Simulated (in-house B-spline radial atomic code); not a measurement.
Whole-atom quantities along the 30-electron series, configuration [Ar] 3d10 4s2. Computed with a radial B-spline atomic code at the basis-set limit: non-relativistic Hartree-Fock, average of the configuration, point nuclei.

For ions that NIST doesn't list, the configuration is carried over from the isoelectronic series.

This level leaves out relativity, spin-orbit splitting included, which matters for heavy ions.

| ion | Z | E/Z² (Eh) | Σ<r²> (bohr²) | n(0)/Z³ (bohr⁻³) | Lamb diamagnetic shielding (ppm) | repulsion over attraction |
| --- | --- | --- | --- | --- | --- | --- |
| Cf68+ | 98 | -2.6713 | 0.61542 | 0.72511 | 9931.64 | 0.06425 |
| Es69+ | 99 | -2.675 | 0.6009 | 0.72534 | 10040.4 | 0.063641 |
| Fm70+ | 100 | -2.6786 | 0.58689 | 0.72556 | 10149.1 | 0.063043 |
| Md71+ | 101 | -2.6822 | 0.57337 | 0.72578 | 10257.8 | 0.062457 |
| No72+ | 102 | -2.6857 | 0.56031 | 0.726 | 10366.6 | 0.061881 |
| Lr73+ | 103 | -2.6891 | 0.54769 | 0.72621 | 10475.3 | 0.061315 |
| Rf74+ | 104 | -2.6925 | 0.5355 | 0.72642 | 10584 | 0.060759 |
| Db75+ | 105 | -2.6958 | 0.52371 | 0.72663 | 10692.8 | 0.060214 |
| Sg76+ | 106 | -2.6991 | 0.51231 | 0.72683 | 10801.5 | 0.059678 |
| Bh77+ | 107 | ? | ? | ? | ? | ? |
| Hs78+ | 108 | -2.7054 | 0.49059 | 0.72723 | 11019 | 0.058633 |
| Mt79+ | 109 | -2.7085 | 0.48025 | 0.72742 | 11127.7 | 0.058125 |
| Ds80+ | 110 | ? | ? | ? | ? | ? |
| Rg81+ | 111 | -2.7146 | 0.46053 | 0.72779 | 11345.2 | 0.057133 |
| Cn82+ | 112 | -2.7175 | 0.45112 | 0.72798 | 11453.9 | 0.05665 |
| Fl84+ | 114 | ? | ? | ? | ? | ? |
| Mc85+ | 115 | -2.726 | 0.42457 | 0.72851 | 11780.1 | 0.055247 |
| Lv86+ | 116 | -2.7288 | 0.41624 | 0.72868 | 11888.8 | 0.054795 |
| Ts87+ | 117 | -2.7315 | 0.40816 | 0.72885 | 11997.5 | 0.05435 |
| Og88+ | 118 | -2.7341 | 0.40031 | 0.72901 | 12106.3 | 0.053912 |

Task: Fill in the row of Bh77+.

Result: E/Z² (Eh): -2.7023; Σ<r²> (bohr²): 0.50127; n(0)/Z³ (bohr⁻³): 0.72703; Lamb diamagnetic shielding (ppm): 10910.2; repulsion over attraction: 0.059151.

Task: Fill in the row of Ds80+.

Result: E/Z² (Eh): -2.7116; Σ<r²> (bohr²): 0.47023; n(0)/Z³ (bohr⁻³): 0.72761; Lamb diamagnetic shielding (ppm): 11236.4; repulsion over attraction: 0.057625.

Task: Fill in the row of Fl84+.

Result: E/Z² (Eh): -2.7232; Σ<r²> (bohr²): 0.43316; n(0)/Z³ (bohr⁻³): 0.72833; Lamb diamagnetic shielding (ppm): 11671.4; repulsion over attraction: 0.055707.

Task: With what power of Z does the column «Σ<r²> (bohr²)» change over this range?

Result: A fit of the logarithm of its size against log Z from Z = 98 to 118 has slope -2.32. Unscreened non-relativistic hydrogenic orbitals would give -2.

Time and hardware: 20 timed runs behind this took 0.03 to 0.11 s of wall time each (median 0.05 s), on one thread (processor not recorded).
